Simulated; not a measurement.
A set of 12 reactions (atomization), with CCSD(T)/CBS values in kJ/mol:

```
                                                       reaction      ΔE
`[SiH3][O][Ga]([O][SiH3])[O][SiH3]` → Ga• + 9 H• + 3 O• + 3 Si•  5465.4
                           `FC1=C(F)N1` → 2 C• + 2 F• + H• + N•  2234.3
                              `C[SiH2]P` → C• + 7 H• + P• + Si•  3188.4
                        `[CH3][GeH2][F]` → C• + F• + Ge• + 5 H•  2689.1
                      `CSC1(F)CO1` → 3 C• + F• + 5 H• + O• + S•  4253.2
                         `C/C=C(\O)Br` → Br• + 3 C• + 5 H• + O•  3898.9
                       `N#CO[SiH3]` → C• + 3 H• + N• + O• + Si•  2680.6
             `[AlH2-]1[SH+][AlH2-][SH+]1` → 2 Al• + 6 H• + 2 S•  2791.9
                                         `C1CCC1` → 4 C• + 8 H•  4805.1
                              `[SiH2][SeH]`• → 3 H• + Se• + Si•  1241.2
                           `C=C(Cl)OC` → 3 C• + Cl• + 5 H• + O•  3890.1
                            `NB1CNC1` → B• + 2 C• + 7 H• + 2 N•  4648.7
```

Program: an electronic-structure code. Geometries: PBE0-D4/def2-TZVP. ΔE: electronic, gas phase. CBS: MP2 limit from def2 TZ/QZ plus the TZ coupled-cluster correction, frozen cores. This one scheme is used for every species, atoms too. DFT in def2-TZVPP. B3LYP here is the variant with VWN-RPA as its local correlation; programs differ in this. Open shells (•) are unrestricted, without spin–orbit coupling. Spin–orbit coupling would lower the free atoms: a little for Al, B, C, Cl, F, O, S, Si; clearly for Br, Ga, Ge, Se. For Br, Ga, Ge, Se outer-core shells are correlated without core-valence functions, so the limit isn't a true one: a few kJ/mol of doubt a bond, and 10 to 20 or more in all where bonds break to atoms. Scalar relativity is left out up to krypton. Each species was taken in one conformer, which may not be the lowest.

Give the mean, mean absolute and largest difference (level minus CCSD(T)/CBS, kJ/mol) for: PBE-D4, PBE0-D4, ωB97X-V, ωB97M-V, B2PLYP, PBE0, B3LYP, MP2/def2-TZVPP, SCS-MP2/def2-TZVPP, CCSD/def2-TZVPP, CCSD(T)/def2-TZVPP, HF/def2-QZVPP, MP2/CBS(def2), CCSD/CBS(def2). (An estimate is asked.)

The program gave:
| level | mean | mean absolute | largest |
| --- | --- | --- | --- |
| PBE-D4 | 70.1 | 94.2 | 202.6 |
| PBE0-D4 | 1.8 | 48.3 | -154.6 |
| ωB97X-V | 15.1 | 16.5 | 41.5 |
| ωB97M-V | 8.9 | 22.5 | 50.5 |
| B2PLYP | -41.6 | 41.6 | -105.3 |
| PBE0 | -14.5 | 49.3 | -190.5 |
| B3LYP | -37.1 | 39.0 | -143.0 |
| MP2/def2-TZVPP | -35.9 | 41.6 | -108.1 |
| SCS-MP2/def2-TZVPP | -49.6 | 49.6 | -70.3 |
| CCSD/def2-TZVPP | -148.7 | 148.7 | -207.5 |
| CCSD(T)/def2-TZVPP | -93.0 | 93.0 | -140.4 |
| HF/def2-QZVPP | -987.1 | 987.1 | -1426.9 |
| MP2/CBS(def2) | 57.2 | 64.6 | 122.8 |
| CCSD/CBS(def2) | -55.7 | 55.7 | -85.9 |

The largest T1 diagnostic in the set is 0.018, for Al• (customary mark 0.045).

CCSD(T)/CBS is a level of theory with its own doubt, and the functionals carry their triple-zeta basis error, so these figures describe this set and don't rank the functionals.

Wall-clock times of runs on species here (5 to 16 atoms): PBE-D4/def2-TZVPP single point (12 runs), 1.2 to 9 s each on 2 to 4 threads, plus one NVIDIA H100 GPU for one of the runs; wB97X-V/def2-TZVPP single point (12 runs), 4.5 to 25 s each on 2 to 4 threads, plus one NVIDIA H100 GPU for one of the runs; B97M-V/def2-TZVPP single point (10 runs), 3.7 to 28 s each on 2 to 4 threads, plus one NVIDIA H100 GPU for one of the runs; MP2/def2-QZVPP single point (12 runs), 7 to 60 s each on 2 to 4 threads, plus one NVIDIA H100 GPU for one of the runs; PBE0-D4/def2-TZVP relaxation (12 runs), 7.5 s to 1.8 min each on 2 to 4 threads, plus one NVIDIA H100 GPU for one of the runs; PBE0-D4/def2-TZVP vibrational analysis (10 runs), 32 s to 7.8 min each on 2 to 4 threads, plus one NVIDIA H100 GPU for one of the runs. They ran on various AMD EPYC and Arm Neoverse processors (where recorded). Some hosts and some GPUs were shared, so the times are rough. The program was a development build.
